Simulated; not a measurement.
Cm, configuration [Rn] 5f7 6d1 7s2.

Calculated with a radial shooting solver on a logarithmic mesh with Libxc functionals: scalar-relativistic Kohn-Sham, LDA (Slater exchange, VWN5 correlation), spin-polarised, spherical densities, point nucleus; open shells are filled with parallel spins first (spin-orbit coupling, left out, can overturn this in heavy ions).

Energy parts (Ry):
| part | energy |
|---|---|
| total | -62421.3485 |
| kinetic | 74968.6626 |
| electron-nucleus | -159466.9401 |
| Hartree | 23067.3933 |
| exchange-correlation | -990.4643 |

Orbitals (lengths in bohr, moments of r in powers of bohr):
orbital  occ.  eigenvalue (Ry)      <r>      <r^2>
1s up       1        -9473.281  0.01278  0.0002311
1s down     1        -9473.281  0.01278  0.0002311
2s up       1        -1800.913  0.05366   0.003434
2s down     1        -1800.909  0.05366   0.003434
2p up       3        -1471.400  0.05066   0.003150
2p down     3        -1471.396  0.05066   0.003150
3s up       1        -461.0723   0.1386    0.02202
3s down     1        -461.0131   0.1386    0.02202
3p up       3        -370.6301   0.1439    0.02406
3p down     3        -370.5684   0.1439    0.02406
3d up       5        -297.6440   0.1312    0.02011
3d down     5        -297.5937   0.1312    0.02010
4s up       1        -120.5192   0.2988     0.1007
4s down     1        -120.4746   0.2988     0.1007
4p up       3        -91.05104   0.3240     0.1191
4p down     3        -91.00965   0.3240     0.1191
4d up       5        -63.32398   0.3353     0.1293
4d down     5        -63.27840   0.3352     0.1292
4f up       7        -34.56813   0.3276     0.1251
4f down     7        -34.50486   0.3275     0.1250
5s up       1        -27.56456   0.6130     0.4200
5s down     1        -27.36888   0.6116     0.4181
5p up       3        -18.25090   0.6930     0.5390
5p down     3        -18.00660   0.6911     0.5361
5d up       5         -8.98186   0.8056     0.7367
5d down     5         -8.69639   0.8034     0.7332
5f up       7         -0.60275    1.219      1.827
5f down     0         -0.32057    1.270      2.043
6s up       1         -4.22914    1.339      2.002
6s down     1         -3.95440    1.350      2.038
6p up       3         -1.99090    1.672      3.153
6p down     3         -1.77758    1.705      3.285
6d up       1         -0.19121    3.036      11.14
6d down     0         -0.10457    3.516      15.39
7s up       1         -0.36506    3.725      15.71
7s down     1         -0.30995    3.929      17.54
7p up       0         -0.09377    5.679      37.10
7p down     0         -0.07338    6.121      43.26

The highest occupied level is 6d up at -2.602 eV. The configuration is held as typed, so some empty levels lie below it. Spin moment in Bohr magnetons: 8. Summed over all electrons, <r^2> = 96.32 bohr^2, which gives a Langevin (diamagnetic) susceptibility term of -76.3 x 10^-6 cm^3/mol.

Cost: the run behind this took 0.54 s of wall time on one thread (processor not recorded).
